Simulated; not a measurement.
Reactions of `BC[SiH2]Cl`.

Computed with an electronic-structure code on PBE0-D4/def2-TZVP structures; ΔE is electronic, products minus reactants. CBS: MP2 limit from def2 TZ/QZ plus the TZ coupled-cluster correction, frozen cores. This one scheme is used for every species, atoms too. Functionals use def2-TZVPP. Open shells (•) are unrestricted, without spin–orbit coupling. Spin–orbit coupling would lower the free atoms: a little for B, C, Cl, Si. Each species was taken in one conformer, which may not be the lowest.

```
                                                        reaction  CCSD(T)/CBS(def2) (kJ/mol)
   `BC[SiH2]Cl` + `FC[SiH](S)Cl` → `BC[SiH2]CF` + `S[SiH](Cl)Cl`                           ?
                                     `BC[SiH2]Cl` → `C[SiH2]BCl`                           ?
 `BC[SiH2]Cl` + `C=C(F)S[SiH3]` → `BC[SiH2]S[SiH3]` + `C=C(F)Cl`                           ?
`BC[SiH2]Cl` + `[BH2][AlH][OH]` → `B[O][AlH][BH2]` + `C[SiH2]Cl`                        -125
                       `BC[SiH2]Cl` → B• + C• + Cl• + 6 H• + Si•                        3423
                                `BC[SiH2]Cl` → `BCCl` + `[SiH2]`                         420
                 `BC[SiH2]Cl` + `CBNC` → `BN(C)BC` + `C[SiH2]Cl`                         -87
               `BC[SiH2]Cl` + `NC(F)S` → `BNC(F)S` + `C[SiH2]Cl`                        -123
                      `BC[SiH2]Cl` → `[BH2]`• + `[CH2][SiH2]Cl`•                         466
     `BC[SiH2]Cl` + `CO[SiH](O)F` → `CO[SiH](F)O[SiH2]Cl` + `BC`                        -100
```

**Question.** Fill in the missing values. (An estimate is asked.)

**Answer.** Computed: `BC[SiH2]Cl` + `FC[SiH](S)Cl` → `BC[SiH2]CF` + `S[SiH](Cl)Cl`: +2.4 kJ/mol; `BC[SiH2]Cl` → `C[SiH2]BCl`: +39.9 kJ/mol; `BC[SiH2]Cl` + `C=C(F)S[SiH3]` → `BC[SiH2]S[SiH3]` + `C=C(F)Cl`: +50.2 kJ/mol.

Largest T1 diagnostic: 0.014, for `[SiH2]`.

Wall times of runs on species here (3 to 14 atoms): PBE0-D4/def2-TZVPP single point (22 runs), 0.25 to 6 s each on 2 to 4 threads, plus one NVIDIA H100 GPU for one of the runs; PBE0-D4/def2-TZVP vibrational analysis (16 runs), 0.9 s to 3.1 min each on 2 to 4 threads. They ran on various AMD EPYC, Arm Neoverse and Intel Xeon processors (where recorded). Some hosts and some GPUs were shared, and the program was a development build.
